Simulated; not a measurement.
C2H8FSi, doublet: at the start structure of a reaction step.

The input file, in.yaml:

```yaml
crystal:
  periodic: [false, false, false]
  atoms:
    - {symbol: H, position_ang: [0.276030, -0.613436, 0.874302]}
    - {symbol: C, position_ang: [0.497019, 0.351240, 1.336759]}
    - {symbol: Si, position_ang: [0.152900, 1.751312, 0.144618]}
    - {symbol: C, position_ang: [-0.590177, -2.241138, -1.290816]}
    - {symbol: F, position_ang: [-0.699460, -1.016849, -1.801070]}
    - {symbol: H, position_ang: [1.545909, 0.351721, 1.641769]}
    - {symbol: H, position_ang: [-0.116882, 0.448216, 2.235049]}
    - {symbol: H, position_ang: [0.457469, 3.060682, 0.785993]}
    - {symbol: H, position_ang: [0.994870, 1.630951, -1.075316]}
    - {symbol: H, position_ang: [-1.276654, 1.762452, -0.265152]}
    - {symbol: H, position_ang: [0.281211, -2.795456, -1.613177]}
    - {symbol: H, position_ang: [-1.522036, -2.689596, -0.972959]}
basis:
  gaussian: {orbitals: STO-3G}
magnetization: {spin_polarized: true, initial_magnetization: 1}
hamiltonian: {xc: pbe, dispersion: d4}
```

Launched with

```bash
dft run in.yaml --threads 8 --pin off --events-out ev --progress --plain --max-ram 19148MiB
```

Output of the program:

```
Functional definition: PBE
  name "PBE"
  cite "Perdew, Burke & Ernzerhof, Phys. Rev. Lett. 77, 3865 (1996) doi:10.1103/PhysRevLett.77.3865"
  parent pbe
  parameter kappa = 0.804
  parameter beta = 0.06672455060314922
  exchange = pbe_x(kappa = kappa, mu = beta*pi^2/3)
  correlation = pbe_c(beta = beta)
412 factors; integrals over basis functions are off by at most 3.5e-5 eV
mean field evaluation 1: about -12628.4083 eV, gradient 1.4e1 eV
mean field evaluation 2: about -12628.0838 eV, gradient 1.6e1 eV
mean field evaluation 4: about -12629.7496 eV, gradient 7.7e-1 eV
mean field evaluation 8: about -12629.6486 eV, gradient 9.4e-3 eV
mean field -12629.64855681 eV, -464.1310237796 hartree, gradient 6.3e-5 eV, S^2 0.751577; 0 other end points of the search recorded, 0 dependent functions left out
reference -12629.64858298 eV, -464.1310247411 hartree; 22, 21 occupied and 10, 11 virtual orbitals, 412 factors
Total energy: -12629.80909987 eV, -464.1369236283 hartree
```

The lines “mean field evaluation” count trial sets of orbitals through the whole run, from several starts and some on an approximate energy, so they need not fall steadily or lie above the final value.

The run took about 0.35 s on 8 CPU threads of an Arm Neoverse V1 (shared host).
